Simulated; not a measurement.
The numbers below are computed, except where a source is named.
The protactinium ion Pa38+, 53 electrons, occupied as [Kr] 4d10 4f7 (the NIST ground configuration). Level of theory: non-relativistic Kohn-Sham, LB94 model potential, spin-polarised, spherical densities, point nucleus; open shells are filled with parallel spins first (spin-orbit coupling, left out, can overturn this in heavy ions); relativity is left out, which matters for an element this heavy (a radial shooting solver on a logarithmic mesh with Libxc functionals).

Unscreened Slater integrals over Kohn-Sham orbitals (hartree). They are taken over the spin-up orbitals.

F0(4f,4f): 2.8433
F2(4f,4f): 1.5112
F4(4f,4f): 0.98729
F6(4f,4f): 0.72269
F0(4f,4d): 2.6952
F2(4f,4d): 1.3417
F4(4f,4d): 0.86935
G1(4f,4d): 1.3756
G3(4f,4d): 0.94715
G5(4f,4d): 0.69521
F0(4f,4p): 2.6503
F2(4f,4p): 1.3207
G2(4f,4p): 1.0099
G4(4f,4p): 0.74717
F0(4f,4s): 2.6384
G3(4f,4s): 0.83846
F0(4d,4d): 2.6111
F2(4d,4d): 1.3377
F4(4d,4d): 0.90904
F0(4d,4p): 2.5708
F2(4d,4p): 1.3231
G1(4d,4p): 1.6177
G3(4d,4p): 1.0423
F0(4d,4s): 2.5588
G2(4d,4s): 1.2358
F0(4p,4p): 2.5402
F2(4p,4p): 1.3336
F0(4p,4s): 2.5291
G1(4p,4s): 1.7116
F0(4s,4s): 2.5197

Derived for the open shells (J is the average intra-shell exchange parameter used in DFT+U). 4f: F4/F2 = 0.653, F6/F2 = 0.478, J = (286 F2 + 195 F4 + 250 F6)/6435 = 0.1252 hartree.

The run behind this took 0.17 s of wall time on one thread (processor not recorded).
